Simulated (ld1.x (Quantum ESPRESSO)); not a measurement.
# Building the PAW potential for Np (PBEsol, scalar-relativistic).

| Property | Result |
| --- | --- |
| Element | Np |
| Generator | ld1.x (Quantum ESPRESSO) 7.5 |
| Type | PAW |
| Functional | PBEsol |
| Relativity | scalar-relativistic |
| Frozen core | [Xe] 4f14 5d10 |
| Valence charge | 15 |
| Reference configuration | 5f4 6s2 6p6 6d1 7s0.5 7p0 (charge +1.5) |
| Partial waves | 6s (bound): rcut 2.15, rcutus 2.75 bohr; 7s (bound): rcut 2.15, rcutus 2.75 bohr; 6p (bound): rcut 2.45, rcutus 3.10 bohr; 7p (bound, empty): rcut 2.45, rcutus 3.10 bohr; 6d (bound): rcut 2.35, rcutus 3.00 bohr; 6d channel at -0.3 Ry: rcut 2.35, rcutus 3.00 bohr; 5f (bound): rcut 1.20, rcutus 1.50 bohr; 5f channel at -0.65 Ry: rcut 1.20, rcutus 1.50 bohr |
| Local potential | all-electron potential smoothed inside 2.90 bohr (lloc = -1) |
| Core correction | Bessel-smoothed model core inside 1.35 bohr |
| Augmentation charge | BG, radius 1.10 bohr |

All-electron outer shells of the reference configuration (PBEsol, scalar-relativistic, ld1.x):

| shell | level (eV) | outermost node (bohr) | outermost maximum (bohr) |
| --- | --- | --- | --- |
| 5p | -226.89 | 0.40 | 0.69 |
| 5d | -114.23 | 0.42 | 0.78 |
| 6s | -59.67 | 0.76 | 1.32 |
| 6p | -33.65 | 0.87 | 1.58 |
| 5f | -13.89 | 0.43 | 1.02 |
| 7s | -12.23 | 1.70 | 3.17 |
| 6d | -11.03 | 1.05 | 2.26 |
| 7p | -7.65 | 2.12 | 4.18 |

(1) Is the overlap operator S = 1 + Σ q|β⟩⟨β| positive definite (Bessel basis up to 400 Ry)?

Answers

(1) No: its lowest eigenvalue is -3.257, in the p channel, so the generalised eigenproblem breaks down once the basis is large enough.

Test run stopped at test 1 of 7 (negative rho).

The ghost test of this file was not conclusive. Its overlap operator is not positive definite in a basis up to 400 Ry (lowest eigenvalue s -0.0019, p -3.26, d -1.72), so the file is unfit for use: the generalised eigenproblem breaks down once the basis is large enough, and its test numbers describe a broken file.

Cost: the calculation behind this took 1.7 s of wall time on one thread (processor not recorded).
